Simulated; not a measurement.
Reaction (ligand exchange at the Si–C bond): `C=C[Si](C)(F)Cl` + NH₃ → `C[Si](N)(F)Cl` + `C=C`

Gas-phase electronic energies from the program, PBE0-D4/def2-TZVP geometries. CBS: MP2 limit from def2 TZ/QZ plus the TZ coupled-cluster correction, frozen cores. This one scheme is used for every species. DFT in def2-TZVPP. B3LYP here is the variant with VWN-RPA as its local correlation; programs differ in this. Each species was taken in one conformer, which may not be the lowest.

`C=C[Si](C)(F)Cl`:

```xyz
12

C    -1.286   -0.686    1.289
C    -1.354   -0.437   -0.016
Si    0.079    0.203   -0.984
C     1.621    0.450    0.000
F     0.382   -0.812   -2.179
Cl   -0.466    1.969   -1.877
H    -0.375   -0.529    1.859
H    -2.138   -1.058    1.852
H    -2.297   -0.609   -0.532
H     1.953   -0.492    0.444
H     2.416    0.821   -0.650
H     1.466    1.180    0.797
```

NH₃:

Z-matrix (Å, degrees):
```
N
H 1 1.013
H 1 1.013 2 107.1
H 1 1.013 2 107.1 3 -114.5
```

`C[Si](N)(F)Cl`:

```xyz
10

C     0.108    0.778    1.181
Si   -0.476   -0.334   -0.167
N     0.675   -0.509   -1.394
F    -1.874    0.243   -0.686
Cl   -0.901   -2.219    0.513
H     0.999    0.369    1.660
H    -0.670    0.904    1.936
H     0.352    1.766    0.781
H     0.646   -1.287   -2.031
H     1.142    0.289   -1.792
```

`C=C`:

Cartesian coordinates in Å:
```
C -0.395 -0.438 -0.300
C 0.395 0.438 0.300
H -1.022 -0.159 -1.139
H -0.447 -1.472 0.024
H 1.023 0.158 1.139
H 0.447 1.472 -0.024
```

```tsv
level	ΔE (kcal/mol)
B2PLYP	-15.4
r2SCAN	-14.8
B3LYP	-15.8
SCS-MP2/def2-TZVPP	-14.7
```

Question: What does CCSD(T)/CBS give? (Estimate.)

Answer: the program gave: -14.4 kcal/mol. The listed levels differ from it by -1.0, -0.4, -1.4, -0.3 kcal/mol.

Largest T1 diagnostic among the species: 0.011.

The D4 term adds +1.1 kcal/mol with B3LYP and +0.7 kcal/mol with PBE0; it sums over pairs of atoms, weighted by their polarisabilities, and B3LYP, whose exchange is more repulsive, gets the larger term. In def2-TZVPP, CCSD(T) changes the Hartree–Fock value by +3.5 kcal/mol (the triples alone add +0.6 kcal/mol) and MP2 changes it by +3.5 kcal/mol. From PBE to PBE0 (25 % exact exchange), in def2-TZVPP and without D4, ΔE moves by −0.9 kcal/mol.

CCSD(T)/CBS has its own doubt, a few kJ/mol and more with outer-core shells, so smaller differences from it don't rank the levels.

Wall times of runs on species here (4 to 12 atoms): PBE0-D4/def2-TZVPP single point (4 runs), 0.46 to 4.6 s each on 2 to 4 threads, plus one NVIDIA H100 GPU for one of the runs; CCSD(T)/def2-TZVPP single point (4 runs), 1.6 s to 2 min each on 2 to 4 threads, plus one NVIDIA H100 GPU for one of the runs; PBE0-D4/def2-TZVP relaxation (4 runs), 2.4 to 48 s each on 2 to 4 threads, plus one NVIDIA H100 GPU for one of the runs; PBE0-D4/def2-TZVP vibrational analysis (3 runs), 7.5 s to 3.4 min each on 2 to 4 threads. The processor was AMD EPYC 7R13 (where recorded). Some hosts and some GPUs were shared with other jobs. The program was a development build.
